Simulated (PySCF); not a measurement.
PySCF input:

```python
from pyscf import gto, scf, dft

mol = gto.M(
    atom='''
    Ga   -0.00000000   -0.00000000   -0.38781025
    F     0.00000000    0.00000000    1.33579087
    ''',
    basis='def2-tzvpd',
    charge=1,
    spin=1,
    symmetry='C2v',
    verbose=4,
)

mf = dft.UKS(mol, xc='tpssh').density_fit(auxbasis='def2-universal-jkfit')
mf.grids.level = 3
mf.conv_tol = 1e-9
mf.max_cycle = 100
mf.max_memory = 1500
mf.kernel()
if not mf.converged:
    mf = mf.newton()
    mf.kernel(mf.make_rdm1())
mf.analyze()
```

Which total energy does the run end on?

-2024.39211 Eh (TPSSh/def2-TZVPD).
